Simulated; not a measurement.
Results of a calculation; reference values are marked as such.
Fr LXXVIII, 10 electrons, occupied as [Ne].

Code: a radial shooting solver on a logarithmic mesh with Libxc functionals. Model: Dirac Kohn-Sham, PBE, spin-unpolarised, spherical densities, finite nucleus; Fermi nuclear charge, rms radius 5.6951 fm.

Energy parts (eV):
total: -434293.47
kinetic: 543015.69
electron-nucleus: -999962.04
Hartree: 27323.69
exchange-correlation: -4670.81

Orbitals (lengths in bohr, moments of r in powers of bohr; r(max) is where P^2 peaks):
| orbital | occ. | eigenvalue (eV) | <r> | r(max) | <r^4> | small-component weight |
|---|---|---|---|---|---|---|
| 1s1/2 | 2 | -108853.9 | 0.01479 | 0.008949 | 2.613e-07 | 1.12e-01 |
| 2s1/2 | 2 | -25752.42 | 0.06058 | 0.05236 | 0.00003403 | 2.68e-02 |
| 2p1/2 | 2 | -25192.77 | 0.04929 | 0.03778 | 0.00001952 | 2.68e-02 |
| 2p3/2 | 4 | -22182.03 | 0.05846 | 0.04590 | 0.00003318 | 2.33e-02 |

The highest occupied level is 2p3/2 at -22182 eV. The density falls to 0.001 e/bohr^3 at r = 0.27 bohr. Summed over all electrons, <r^2> = 0.03211 bohr^2, which gives a Langevin (diamagnetic) susceptibility term of -0.0254 x 10^-6 cm^3/mol. The electron density at the nucleus is 3.923e+06 e/bohr^3.

Run time: the calculation behind this took 0.04 s of wall time on one thread (processor not recorded).
